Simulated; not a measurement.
A set of 12 reactions (silylene extrusion), with CCSD(T)/CBS values in kJ/mol:

```tsv
reaction	ΔE
`C[Si](N)(O)Br` → `C[Si]Br` + `NO`	602.8
`C[SiH]([SiH3])[S][AlH2]` → `[AlH2][S][SiH3]` + `C[SiH]`	246.1
`BB[SiH2]O` → `BB` + `O[SiH]`	195.5
`C[SiH](F)C=N` → `N=CF` + `C[SiH]`	401.5
`O[SiH2]N[SiH2][SiH3]` → `N[SiH2][SiH3]` + `O[SiH]`	265.0
`N[SiH]([SiH3])S` → `N[SiH3]` + `[SiH]S`	172.2
`OB(F)[SiH2]S` → `OBF` + `[SiH]S`	137.4
`N[Si](O)(Cl)[SbH2]` → `N[Si]Cl` + `[OH][SbH2]`	275.4
`N=C([SiH3])[SiH2]N` → `N=C[SiH2]N` + `[SiH2]`	226.3
`[SiH3]CCSS` → `CCSS` + `[SiH2]`	226.2
`CN([SiH2]O)[SiH2]Cl` → `CN[SiH2]Cl` + `O[SiH]`	251.9
`O[SiH2]N[SiH3]` → `N[SiH3]` + `O[SiH]`	262.7
```

Gas-phase electronic energies from the program, PBE0-D4/def2-TZVP geometries. CBS: MP2 limit from def2 TZ/QZ plus the TZ coupled-cluster correction, frozen cores. This one scheme is used for every species. DFT in def2-TZVPP. B3LYP here is the variant with VWN-RPA as its local correlation; programs differ in this. def2 core potentials past Kr. For Br, Sb outer-core shells are correlated without core-valence functions, which leaves a few kJ/mol of doubt a bond. Scalar relativity is left out up to krypton. One conformer a species, not always the lowest. Close contacts that the SMILES don't draw, and that count in the energies: H···Al 1.96 Å in `C[SiH]([SiH3])[S][AlH2]`; H···B 1.34 Å in `BB[SiH2]O`.

(1) Give the mean, mean absolute and largest difference (level minus CCSD(T)/CBS, kJ/mol) for: r2SCAN-D4, PBE0-D4, B3LYP-D4, ωB97M-V, PBE, B3LYP, HF/def2-TZVPP, MP2/def2-TZVPP, SCS-MP2/def2-TZVPP, CCSD/def2-TZVPP, CCSD(T)/def2-TZVPP, SCS-MP2/def2-QZVPP, HF/CBS(def2), CCSD/CBS(def2). (An estimate is asked.)

The largest T1 diagnostic in the set is 0.016, for `[SiH]S` (customary mark 0.02).

CCSD(T)/CBS is a level of theory with its own doubt, and the functionals carry their triple-zeta basis error, so these figures describe this set and don't rank the functionals.

## Answers

(1) The calculation gave: 
| level | mean | mean absolute | largest |
| --- | --- | --- | --- |
| r2SCAN-D4 | 14.3 | 14.3 | 26.7 |
| PBE0-D4 | 7.9 | 11.5 | 24.7 |
| B3LYP-D4 | -10.8 | 10.8 | -26.2 |
| ωB97M-V | -8.6 | 8.6 | -14.8 |
| PBE | -16.4 | 18.9 | -50.9 |
| B3LYP | -29.0 | 29.0 | -40.9 |
| HF/def2-TZVPP | -25.5 | 25.5 | -100.5 |
| MP2/def2-TZVPP | 12.6 | 12.6 | 24.4 |
| SCS-MP2/def2-TZVPP | -2.0 | 4.0 | -14.9 |
| CCSD/def2-TZVPP | -11.1 | 11.1 | -26.1 |
| CCSD(T)/def2-TZVPP | -7.2 | 7.2 | -11.2 |
| SCS-MP2/def2-QZVPP | 2.5 | 5.2 | 12.2 |
| HF/CBS(def2) | -25.1 | 25.3 | -100.2 |
| CCSD/CBS(def2) | -3.9 | 4.2 | -15.6 |

Wall-clock times of runs on species here (3 to 14 atoms): PBE0-D4/def2-TZVPP single point (29 runs), 0.25 to 7.5 s each on 2 to 4 threads, plus one NVIDIA H100 GPU for 2 of the runs; B97M-V/def2-TZVPP single point (20 runs), 0.65 to 15 s each on 2 to 4 threads; MP2/def2-QZVPP single point (19 runs), 3.2 to 49 s each on 2 to 4 threads, plus one NVIDIA H100 GPU for 3 of the runs; CCSD(T)/def2-QZVPP single point (10 runs), 2.1 s to 6.5 min each on 2 to 4 threads, plus one NVIDIA H100 GPU for 2 of the runs. They ran on various AMD EPYC, Arm Neoverse and Intel Xeon processors (where recorded). Some hosts and some GPUs were shared, and the program was a development build.
